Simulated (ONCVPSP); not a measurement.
# PBE ONCV dataset for bismuth (Bi), scalar-relativistic all-electron reference.

| Quantity | Value |
| --- | --- |
| Element | bismuth |
| Generator | ONCVPSP 4.0.1 |
| Type | optimised norm-conserving Vanderbilt (ONCV) |
| Functional | PBE |
| Relativity | scalar-relativistic |
| Frozen core | [Xe] 4f14 |
| Valence charge | 15 |
| Reference configuration | 5d10 6s2 6p2 (charge +1) |
| Partial waves | 6s: rc 1.70 bohr, ncon 5, nbas 8, qcut 5 1/bohr, 2 projectors, debl 3.9 Ha; 6p: rc 1.80 bohr, ncon 5, nbas 8, qcut 4.6 1/bohr, 2 projectors, debl 2 Ha; 5d: rc 1.20 bohr, ncon 4, nbas 7, qcut 7.4 1/bohr, 3 projectors, debl 0.9 Ha |
| Local potential | polynomial inside 1.15 bohr (lpopt 3, dvloc0 -1 Ha) |
| Core correction | none |

Q: Does the generator finish with these settings?

A: No. ONCVPSP 4.0.1 stopped with "ERROR pspot: first pseudo wave function has node, program will stop": the optimised pseudo-wave of the first projector has a node, so the radial equation cannot be inverted for a potential. It happened in the s channel.

Run time: the ONCVPSP run behind this lasted 0.24 s of wall time on one thread (processor not recorded).
